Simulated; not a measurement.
Charge is removed step by step from the 5p down level of neutral xenon, starting from [Kr] 4d10 5s2 5p(up 3, down 3). All-electron calculation, scalar-relativistic Kohn-Sham, PBE, spin-polarised, spherical densities, finite nucleus; Fermi nuclear charge, rms radius 4.7859 fm. Program: a radial shooting solver on a logarithmic mesh with Libxc functionals. At the starting occupation the eigenvalue is -8.235 eV. Estimate the energy to remove one whole electron from this level, the eigenvalue at the end, and how far E(n) bends from a straight line.

Answer. Delta-SCF 12.359 eV; final eigenvalue -16.626 eV; the deviation from the straight line is -1.050 eV at 0.5 electron removed, the largest on the grid computed. Slater's transition state (half an electron removed) gives 12.329 eV. Integrating minus the eigenvalue over the occupation (Janak's theorem) gives 12.363 eV. In this scalar-relativistic scheme the density is built from large components alone, so the theorem holds only approximately. The mean slope of the eigenvalue, de/dn, is 8.39 eV per electron. Ionisation energy of Xe in the NIST Atomic Spectra Database: 12.130 eV (measured).

Time and hardware: 5 timed runs behind this took 0.19 to 0.21 s of wall time each (median 0.2 s), on one thread (processor not recorded).
